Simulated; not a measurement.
Problem. Charge is removed step by step from the 5s1/2 level of the iridium ion Ir2+, starting from [Xe] 4f14 5d7. Method: Dirac Kohn-Sham, PBEsol, spin-unpolarised, spherical densities, finite nucleus; open shells are shared between the two j in proportion to 2j + 1; Fermi nuclear charge, rms radius 5.4032 fm; computed with a radial shooting solver on a logarithmic mesh with Libxc functionals. At the starting occupation the eigenvalue is -115.41 eV. Estimate the energy to remove one whole electron from this level, the eigenvalue at the end, and how far E(n) bends from a straight line.

Solution. Delta-SCF 123.70 eV; final eigenvalue -132.25 eV; the deviation from the straight line is -2.106 eV at 0.5 electron removed, the largest on the grid computed. Slater's transition state (half an electron removed) gives 123.64 eV. Integrating minus the eigenvalue over the occupation (Janak's theorem) gives 123.70 eV. The mean slope of the eigenvalue, de/dn, is 16.8 eV per electron.

Run times: 11 timed runs behind this took 0.15 s of wall time each, on one thread (processor not recorded).
